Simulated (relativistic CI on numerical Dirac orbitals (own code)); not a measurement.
Calculated levels, Lr¹⁰¹⁺

Method of calculation: Dirac-Coulomb-Breit CI, orbitals from a KLI potential per configuration, QED by a radiative potential, unscaled Slater integrals (own radial code, finite nucleus).

Configuration list: 1s², 1s2s, 1s2p, 1s3s, 1s3p, 1s3d, 1s4s, 1s4p, 1s4d, 1s4f, 1s5s, 1s5p, 1s5d, 1s5f, 1s5g, 1s6s, 1s6p, 1s6d, 2s². Levels of other configurations are missing.

| No. | Configuration | Term | J | E (eV) | % | Landé g | jj configuration (%) |
| --- | --- | --- | --- | --- | --- | --- | --- |
| 1 | 1s² | ¹S | 0 | 0 | 100 |  | closed (100) |
| 2 | 1s2s | ³S | 1 | 125523 | 100 | 1.720 | 1s 2s (100) |
| 3 | 1s2p | ³P° | 1 | 125651 | 67 | 1.051 | 1s 2p1/2 (100) |
| 4 | 1s2p | ³P° | 0 | 125840 | 100 |  | 1s 2p1/2 (100) |
| 5 | 1s2s | ¹S | 0 | 125881 | 100 |  | 1s 2s (100) |
| 6 | 1s2p | ³P° | 2 | 133385 | 100 | 1.331 | 1s 2p3/2 (100) |
| 7 | 1s2p | ¹P° | 1 | 133457 | 67 | 1.184 | 1s 2p3/2 (100) |
| 8 | 1s3s | ³S | 1 | 151258 | 100 | 1.753 | 1s 3s (100) |
| 9 | 1s3p | ³P° | 1 | 151286 | 67 | 1.085 | 1s 3p1/2 (100) |
| 10 | 1s3p | ³P° | 0 | 151333 | 100 |  | 1s 3p1/2 (100) |
| 11 | 1s3s | ¹S | 0 | 151352 | 100 |  | 1s 3s (100) |
| 12 | 1s3p | ³P° | 2 | 153594 | 100 | 1.363 | 1s 3p3/2 (100) |
| 13 | 1s3d | ³D | 2 | 153600 | 60 | 0.962 | 1s 3d3/2 (100) |
| 14 | 1s3d | ³D | 1 | 153611 | 100 | 0.568 | 1s 3d3/2 (100) |
| 15 | 1s3p | ¹P° | 1 | 153617 | 67 | 1.236 | 1s 3p3/2 (100) |
| 16 | 1s3d | ³D | 3 | 154138 | 100 | 1.232 | 1s 3d5/2 (100) |
| 17 | 1s3d | ¹D | 2 | 154145 | 60 | 1.105 | 1s 3d5/2 (100) |
| 18 | 1s4s | ³S | 1 | 159885 | 100 | 1.764 | 1s 4s (100) |
| 19 | 1s4p | ³P° | 1 | 159896 | 67 | 1.096 | 1s 4p1/2 (100) |
| 20 | 1s4p | ³P° | 0 | 159914 | 100 |  | 1s 4p1/2 (100) |
| 21 | 1s4s | ¹S | 0 | 159923 | 100 |  | 1s 4s (100) |
| 22 | 1s4p | ³P° | 2 | 160853 | 100 | 1.374 | 1s 4p3/2 (100) |
| 23 | 1s4d | ³D | 2 | 160855 | 60 | 0.973 | 1s 4d3/2 (100) |
| 24 | 1s4d | ³D | 1 | 160860 | 100 | 0.587 | 1s 4d3/2 (100) |
| 25 | 1s4p | ¹P° | 1 | 160863 | 67 | 1.255 | 1s 4p3/2 (100) |
| 26 | 1s4f | ³F° | 3 | 161085 | 57 | 0.957 | 1s 4f5/2 (100) |
| 27 | 1s4d | ³D | 3 | 161085 | 100 | 1.244 | 1s 4d5/2 (100) |
| 28 | 1s4f | ³F° | 2 | 161087 | 100 | 0.720 | 1s 4f5/2 (100) |
| 29 | 1s4d | ¹D | 2 | 161088 | 60 | 1.121 | 1s 4d5/2 (100) |
| 30 | 1s4f | ³F° | 4 | 161192 | 100 | 1.179 | 1s 4f7/2 (100) |
| 31 | 1s4f | ¹F° | 3 | 161194 | 57 | 1.072 | 1s 4f7/2 (100) |
| 32 | 1s5s | ³S | 1 | 163730 | 100 | 1.769 | 1s 5s (100) |
| 33 | 1s5p | ³P° | 1 | 163735 | 67 | 1.101 | 1s 5p1/2 (100) |
| 34 | 1s5p | ³P° | 0 | 163744 | 100 |  | 1s 5p1/2 (100) |
| 35 | 1s5s | ¹S | 0 | 163749 | 100 |  | 1s 5s (100) |
| 36 | 1s5p | ³P° | 2 | 164217 | 100 | 1.379 | 1s 5p3/2 (100) |
| 37 | 1s5d | ³D | 2 | 164218 | 60 | 0.978 | 1s 5d3/2 (100) |
| 38 | 1s5d | ³D | 1 | 164221 | 100 | 0.596 | 1s 5d3/2 (100) |
| 39 | 1s5p | ¹P° | 1 | 164222 | 67 | 1.263 | 1s 5p3/2 (100) |
| 40 | 1s5f | ³F° | 3 | 164336 | 57 | 0.963 | 1s 5f5/2 (100) |
| 41 | 1s5d | ³D | 3 | 164336 | 100 | 1.249 | 1s 5d5/2 (100) |
| 42 | 1s5f | ³F° | 2 | 164337 | 100 | 0.727 | 1s 5f5/2 (100) |
| 43 | 1s5d | ¹D | 2 | 164338 | 60 | 1.128 | 1s 5d5/2 (100) |
| 44 | 1s5g | ³G | 4 | 164391 | 55 | 0.962 | 1s 5g7/2 (100) |
| 45 | 1s5f | ³F° | 4 | 164391 | 100 | 1.184 | 1s 5f7/2 (100) |

Energies count from the lowest computed level; ° marks odd parity. Filled j subshells are mostly left out of the jj labels.

The mean weight of the leading LS term, summed over parents, in these 45 levels is 85 %, and that of the leading jj configuration (from the same eigenvectors) 100 %, so jj coupling describes them better and the LS labels are nominal.

At this charge energies of transitions that change n are usually good to better than 1 %, and those within a shell (Δn = 0) to a few per cent.

LS names give the leading component of a level, which can be under half, so a name can repeat, a term be missing and a line seem to break the LS rules.

A run of the calculation behind this needed 1.5 s of wall time on one thread (processor not recorded).
